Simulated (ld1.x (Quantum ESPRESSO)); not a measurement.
## Transferability test, RRKJ potential for Fr (Z = 87)

francium (Fr), norm-conserving RRKJ (Kleinman–Bylander form), made with ld1.x (Quantum ESPRESSO) 7.5 (LDA (PZ), scalar-relativistic). Core [Xe] 4f14 5d10, reference 6s2 6p6 6d0 7s0 7p0 (charge +1). Waves: 6s (bound): rc 2.80 bohr; 6p (bound): rc 3.25 bohr; 6d (bound, empty): rc 3.60 bohr. Local part: the d channel. Core correction: none. rho0 = 0.001.

Energies are relative to the spin-unpolarised reference configuration 6s2 6p6 6d0 7s0 7p0; without spin polarisation the order of configurations can differ from experiment. Spin-polarised rows fill each open shell by Hund’s rule, majority spin first.

```tsv
valence configuration	charge	ΔE all-electron (eV)	error AE − PS (meV)
6s2 6p6 6d0 7s1 7p0	0	-4.193	+161
6s2 6p6 6d0 7s0.5 7p0	+0.5	-2.566	+109
6s2 6p6 6d0 7s0 7p1	0	-2.462	+12
6s2 6p5 6d0 7s1 7p0	+1	12.255	+445
6s1 6p6 6d0 7s1 7p0	+1	29.393	+596
6s2 6p6 6d1 7s0 7p0	0	-2.201	+0.2
6s2 6p6 6d0 7s1 7p0 (spin-polarised)	0	-4.298	+161
6s2 6p6 6d0 7s0.5 7p0 (spin-polarised)	+0.5	-2.600	+108
```

Q: What are ΔE and the potential's error for 6s2 6p6 6d0.5 7s0.5 7p0?

A: ΔE = -3.192 eV all-electron; the error (AE − PS) is +85 meV.

Levels in the configuration 6s2 6p6 6d1 7s0 7p0:

```json
{"level": "6s", "all-electron (eV)": "-29.198", "pseudo (eV)": "-29.228"}
{"level": "6p", "all-electron (eV)": "-12.838", "pseudo (eV)": "-12.864"}
{"level": "6d", "all-electron (eV)": "-0.655", "pseudo (eV)": "-0.668"}
```

Timing: the run behind this took 3.3 s of wall time on one thread (processor not recorded).
